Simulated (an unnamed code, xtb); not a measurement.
**C3H3FLi: which of two structures lies lower**

Structure I is a doublet given by its coordinates and structure II is a doublet given by its coordinates. Both are isolated molecules in the gas phase, relaxed with B3LYP/6-31G*.

I (Å):

```yaml
atoms:
  - { symbol: C, position_ang: [-0.0876, -0.1766, -2.3950] }
  - { symbol: C, position_ang: [0.9917, 0.3337, -2.0933] }
  - { symbol: C, position_ang: [2.1532, 0.9565, -1.7001] }
  - { symbol: F, position_ang: [-0.7361, 2.6471, 0.3434] }
  - { symbol: Li, position_ang: [-0.4304, 1.5512, -0.7307] }
  - { symbol: H, position_ang: [-0.9405, -0.7109, -2.7547] }
  - { symbol: H, position_ang: [2.5146, 1.8382, -2.2200] }
  - { symbol: H, position_ang: [2.7289, 0.5801, -0.8603] }
```

Close contacts (Å): C1–C2 1.23, C1–Li5 2.42, C2–C3 1.38, C2–Li5 2.32, F4–Li5 1.56, C1–H6 1.07, C3–H7 1.09, C3–H8 1.09.

II (Å):

```xyz
8

C    -0.4149    0.9600   -0.8201
C     0.4671    0.0761   -0.9826
C     1.4920   -0.9202   -1.2481
F    -1.0296    0.8304    1.1725
Li   -1.7479    1.9765    0.2290
H     1.6876   -1.4912   -0.3284
H     2.4411   -0.4638   -1.5561
H     1.1807   -1.6380   -2.0173
```

Close contacts (Å): C1–C2 1.26, C1–Li5 1.98, C2–C3 1.45, F4–Li5 1.65, C3–H6 1.10, C3–H7 1.10, C3–H8 1.10.

Estimate E(II) − E(I) at the level CCSD(T)/def2-SVP.

Calculated at CCSD(T)/def2-SVP: E(II) − E(I) = +32.1 kcal/mol, so structure I lies lower.

How the difference moves with the method:

| level | geometry | E(II) − E(I) (kcal/mol) | departure from the last row (kcal/mol) | job, with rough time for the two |
| --- | --- | --- | --- | --- |
| B3LYP/6-31G* | B3LYP/6-31G* | +26.5 | −5.6 | optimisation, 4.7 min |
| HF/def2-SVP | B3LYP/6-31G* | +37.9 | +5.8 | part of the CCSD(T) run |
| MP2/def2-SVP | B3LYP/6-31G* | +32.6 | +0.4 | part of the CCSD(T) run |
| CCSD(T)/def2-SVP | B3LYP/6-31G* | +32.1 |  | single point, 49 s |

The levels shown agree on the order. The largest departure from CCSD(T)/def2-SVP is that of HF/def2-SVP, 5.8 kcal/mol. Levels run at GFN2-xTB geometries aren't shown. MP2 in a larger basis moves the difference by −0.4 kcal/mol, a step that isn't added because spin contamination makes open-shell MP2 unreliable in this search.

With harmonic frequencies from B3LYP/6-31G* (ideal gas, rigid rotor, one conformer each, 400 K, 1 atm): on the last row, ΔE + ΔZPE = +34.0 kcal/mol. A mode under 50 cm⁻¹ makes harmonic enthalpies and free energies unreliable, so none is given.

Open shells are spin-unrestricted, with notable spin contamination under HF/def2-SVP, MP2/def2-SVP, CCSD(T)/def2-SVP. The correlated steps freeze 4 core orbitals; the last core shell of Li is correlated, in a basis made for valence electrons. Codes used: unnamed code; the last row on 1 thread of Arm Neoverse V1 on a shared host.

Cost: 14 timed runs behind this (inputs of 8 atoms), on one thread of Arm Neoverse V1. The machines were shared, so the times are rough. The unnamed code was a development build.
